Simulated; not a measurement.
## Nudged elastic band run: PtC$_{18}$

Input file:

```yaml
crystal:
  lattice:
    - [7.398, 0.0, 0.0]
    - [-3.699, 6.406856, 0.0]
    - [0.0, 0.0, 12.0]
  atoms:
    - { symbol: C, position: [0.00419043, 0.00924226, 0.08500197] }
    - { symbol: C, position: [0.22632891, 0.11707677, 0.07967757] }
    - { symbol: C, position: [0.00322217, 0.33939252, 0.08056552] }
    - { symbol: C, position: [0.22582846, 0.45004999, 0.08036435] }
    - { symbol: C, position: [0.00497006, 0.67092013, 0.09825914] }
    - { symbol: C, position: [0.22917627, 0.78421997, 0.08508692] }
    - { symbol: C, position: [0.33702118, 0.00633545, 0.07964063] }
    - { symbol: C, position: [0.55938561, 0.11646804, 0.07819512] }
    - { symbol: C, position: [0.33646826, 0.33942966, 0.0782846] }
    - { symbol: C, position: [0.55881285, 0.44954735, 0.07964677] }
    - { symbol: C, position: [0.33645306, 0.67263841, 0.08051809] }
    - { symbol: C, position: [0.55935723, 0.78325736, 0.08043225] }
    - { symbol: C, position: [0.66998493, 0.00584665, 0.08018207] }
    - { symbol: C, position: [0.8925622, 0.11648166, 0.08046725] }
    - { symbol: C, position: [0.66953523, 0.33883192, 0.07964379] }
    - { symbol: C, position: [0.89166051, 0.44668195, 0.08511258] }
    - { symbol: C, position: [0.66662098, 0.67167193, 0.08498383] }
    - { symbol: C, position: [0.8908403, 0.78501942, 0.09808635] }
    - { symbol: Pt, position: [-0.05220713, 0.72848379, 0.25835061] }
basis:
  ecutwfc: 420.0
kpoints:
  mp_grid: { grid: [2, 2, 1] }
hamiltonian:
  xc: pbesol
scf:
  occupations: { method: gaussian, width: 0.05 }
  lower_state_search: "off"
neb:
  images: 5
  f_tol: 0.05
  initial_path: idpp
  max_iterations: 33
  optimiser: lbfgs
  final_atoms:
    - { symbol: C, position: [-4.569e-05, 0.00500526, 0.08498383] }
    - { symbol: C, position: [0.22417363, 0.11835275, 0.09808635] }
    - { symbol: C, position: [0.00331826, 0.33917998, 0.08018207] }
    - { symbol: C, position: [0.22589553, 0.44981499, 0.08046725] }
    - { symbol: C, position: [0.00286856, 0.67216525, 0.07964379] }
    - { symbol: C, position: [0.22499384, 0.78001528, 0.08511258] }
    - { symbol: C, position: [0.33830339, 0.00425346, 0.09825914] }
    - { symbol: C, position: [0.5625096, 0.1175533, 0.08508692] }
    - { symbol: C, position: [0.33752376, 0.34257559, 0.08500197] }
    - { symbol: C, position: [0.55966224, 0.4504101, 0.07967757] }
    - { symbol: C, position: [0.3365555, 0.67272585, 0.08056552] }
    - { symbol: C, position: [0.55916179, 0.78338332, 0.08036435] }
    - { symbol: C, position: [0.66978639, 0.00597174, 0.08051809] }
    - { symbol: C, position: [0.89269056, 0.11659069, 0.08043225] }
    - { symbol: C, position: [0.67035451, 0.33966878, 0.07964063] }
    - { symbol: C, position: [0.89271894, 0.44980137, 0.07819512] }
    - { symbol: C, position: [0.66980159, 0.67276299, 0.0782846] }
    - { symbol: C, position: [0.89214618, 0.78288068, 0.07964677] }
    - { symbol: Pt, position: [0.2811262, 1.06181712, 0.25835061] }
  order_check: true
```

Run as:

```bash
$ dft run input.yaml --threads 1 --pin off --max-ram 3072MiB --backend cpu --events-out ev --progress --plain --runs-dir out
```

Output, in part (warnings, iteration lines):

```
NEB end point (image 0): max|allowed force component| = 2.286e-2 eV/Å (the criterion of neb.relax_end_points is 1.000e-2)
NEB end point (image 6): max|allowed force component| = 2.288e-2 eV/Å (the criterion of neb.relax_end_points is 1.000e-2)
NEB iter   1: max|band force component| = 1.999e0 eV/Å  barrier→ = 1.2711 eV  barrier← = 1.2711 eV  Δτ_max = 0.0289 Å  (66 SCF iters)
NEB iter   2: max|band force component| = 1.923e0 eV/Å  barrier→ = 1.1860 eV  barrier← = 1.1860 eV  Δτ_max = 0.1231 Å  (44 SCF iters)
NEB iter   3: max|band force component| = 1.551e0 eV/Å  barrier→ = 1.0121 eV  barrier← = 1.0121 eV  Δτ_max = 0.1086 Å  (46 SCF iters)
NEB iter   4: max|band force component| = 1.103e0 eV/Å  barrier→ = 0.8174 eV  barrier← = 0.8174 eV  Δτ_max = 0.0580 Å  (44 SCF iters)
NEB iter   5: max|band force component| = 6.008e-1 eV/Å  barrier→ = 0.7214 eV  barrier← = 0.7214 eV  Δτ_max = 0.0168 Å  (41 SCF iters)
NEB iter   6: max|band force component| = 6.027e-1 eV/Å  barrier→ = 0.7001 eV  barrier← = 0.7001 eV  Δτ_max = 0.0114 Å  (34 SCF iters)
NEB iter   7: max|band force component| = 6.423e-1 eV/Å  barrier→ = 0.6848 eV  barrier← = 0.6848 eV  Δτ_max = 0.0115 Å  (32 SCF iters)
NEB iter   8: max|band force component| = 6.642e-1 eV/Å  barrier→ = 0.6716 eV  barrier← = 0.6716 eV  Δτ_max = 0.0115 Å  (31 SCF iters)
NEB iter   9: max|band force component| = 6.885e-1 eV/Å  barrier→ = 0.6584 eV  barrier← = 0.6584 eV  Δτ_max = 0.0117 Å  (30 SCF iters)
NEB iter  10: max|band force component| = 7.109e-1 eV/Å  barrier→ = 0.6449 eV  barrier← = 0.6449 eV  Δτ_max = 0.0119 Å  (27 SCF iters)
NEB iter  11: max|band force component| = 7.334e-1 eV/Å  barrier→ = 0.6309 eV  barrier← = 0.6309 eV  Δτ_max = 0.0122 Å  (29 SCF iters)
NEB iter  12: max|band force component| = 7.543e-1 eV/Å  barrier→ = 0.6163 eV  barrier← = 0.6163 eV  Δτ_max = 0.0125 Å  (27 SCF iters)
NEB iter  13: max|band force component| = 7.731e-1 eV/Å  barrier→ = 0.6012 eV  barrier← = 0.6012 eV  Δτ_max = 0.0128 Å  (29 SCF iters)
NEB iter  14: max|band force component| = 7.887e-1 eV/Å  barrier→ = 0.5856 eV  barrier← = 0.5856 eV  Δτ_max = 0.0130 Å  (26 SCF iters)
NEB iter  15: max|band force component| = 8.004e-1 eV/Å  barrier→ = 0.5697 eV  barrier← = 0.5697 eV  Δτ_max = 0.0132 Å  (28 SCF iters)
NEB iter  16: max|band force component| = 8.078e-1 eV/Å  barrier→ = 0.5535 eV  barrier← = 0.5535 eV  Δτ_max = 0.0133 Å  (28 SCF iters)
NEB iter  17: max|band force component| = 8.111e-1 eV/Å  barrier→ = 0.5372 eV  barrier← = 0.5372 eV  Δτ_max = 0.0134 Å  (28 SCF iters)
NEB iter  18: max|band force component| = 8.109e-1 eV/Å  barrier→ = 0.5210 eV  barrier← = 0.5210 eV  Δτ_max = 0.0134 Å  (28 SCF iters)
NEB iter  19: max|band force component| = 8.078e-1 eV/Å  barrier→ = 0.5050 eV  barrier← = 0.5050 eV  Δτ_max = 0.0134 Å  (28 SCF iters)
NEB iter  20: max|band force component| = 8.022e-1 eV/Å  barrier→ = 0.4892 eV  barrier← = 0.4892 eV  Δτ_max = 0.0133 Å  (28 SCF iters)
NEB iter  21: max|band force component| = 7.944e-1 eV/Å  barrier→ = 0.4738 eV  barrier← = 0.4738 eV  Δτ_max = 0.2000 Å  (28 SCF iters)
NEB iter  22: max|band force component| = 6.735e-1 eV/Å  barrier→ = 0.2908 eV  barrier← = 0.2908 eV  Δτ_max = 0.2000 Å  (43 SCF iters)
NEB iter  23: max|band force component| = 7.200e-1 eV/Å  barrier→ = 0.2358 eV  barrier← = 0.2358 eV  Δτ_max = 0.0105 Å  (41 SCF iters)
NEB iter  24: max|band force component| = 4.953e-1 eV/Å  barrier→ = 0.2242 eV  barrier← = 0.2242 eV  CI = image 3  Δτ_max = 0.0081 Å  (33 SCF iters)
NEB iter  25: max|band force component| = 4.851e-1 eV/Å  barrier→ = 0.2190 eV  barrier← = 0.2190 eV  CI = image 3  Δτ_max = 0.0089 Å  (32 SCF iters)
NEB iter  26: max|band force component| = 4.793e-1 eV/Å  barrier→ = 0.2155 eV  barrier← = 0.2155 eV  CI = image 3  Δτ_max = 0.1825 Å  (30 SCF iters)
NEB iter  27: max|band force component| = 9.280e-1 eV/Å  barrier→ = 0.2128 eV  barrier← = 0.2128 eV  CI = image 3  Δτ_max = 0.0138 Å  (42 SCF iters)
NEB iter  28: max|band force component| = 4.264e-1 eV/Å  barrier→ = 0.1915 eV  barrier← = 0.1915 eV  CI = image 3  Δτ_max = 0.0035 Å  (33 SCF iters)
NEB iter  29: max|band force component| = 3.492e-1 eV/Å  barrier→ = 0.1860 eV  barrier← = 0.1860 eV  CI = image 3  Δτ_max = 0.0077 Å  (28 SCF iters)
NEB iter  30: max|band force component| = 2.970e-1 eV/Å  barrier→ = 0.1828 eV  barrier← = 0.1828 eV  CI = image 3  Δτ_max = 0.0184 Å  (32 SCF iters)
NEB iter  31: max|band force component| = 2.275e-1 eV/Å  barrier→ = 0.1804 eV  barrier← = 0.1804 eV  CI = image 3  Δτ_max = 0.0231 Å  (33 SCF iters)
NEB iter  32: max|band force component| = 1.949e-1 eV/Å  barrier→ = 0.1797 eV  barrier← = 0.1797 eV  CI = image 3  Δτ_max = 0.0694 Å  (33 SCF iters)
NEB iter  33: max|band force component| = 3.700e-1 eV/Å  barrier→ = 0.1833 eV  barrier← = 0.1833 eV  CI = image 3  Δτ_max = 0.0063 Å  (37 SCF iters)
Error: NEB band did not converge after 33 iterations: max|band force component| = 3.70e-1 eV/Å (threshold 5.0e-2); raise `neb.max_iterations` in a new run, which can start from the last band evaluated (`neb.initial_path`, with `crystal.atoms` and `neb.final_atoms` set to its first and last images), …
```

It did not converge within its limit. The band didn't meet its force threshold, so its energies are provisional: the largest band force was still 0.37 eV/Å, and over the last iterations the top stayed at 0.18 eV. Limits of this set-up: slab without dipole correction.

Final band (atoms are numbered from 1 in the order of the input):

| image | path coordinate (Å) | energy (eV) | C5–Pt19 (Å) | C18–Pt19 (Å) | C2–Pt19 (Å) |
| --- | --- | --- | --- | --- | --- |
| 0 | 0.00 | 0.000 | 2.06 | 2.06 | 3.34 |
| 1 | 0.58 | 0.172 | 2.01 | 2.27 | 3.21 |
| 2 | 1.23 | 0.014 | 2.06 | 2.78 | 3.30 |
| 3 | 1.84 | 0.183 | 2.31 | 2.97 | 2.97 |
| 4 | 2.45 | 0.014 | 2.79 | 3.30 | 2.78 |
| 5 | 3.09 | 0.172 | 2.98 | 3.21 | 2.27 |
| 6 | 3.67 | 0.000 | 3.35 | 3.35 | 2.06 |

Time of the run: 10 min on 1 thread of AMD EPYC 9R14 (Zen 4), with other jobs on the host, peak memory 1.1 GiB.
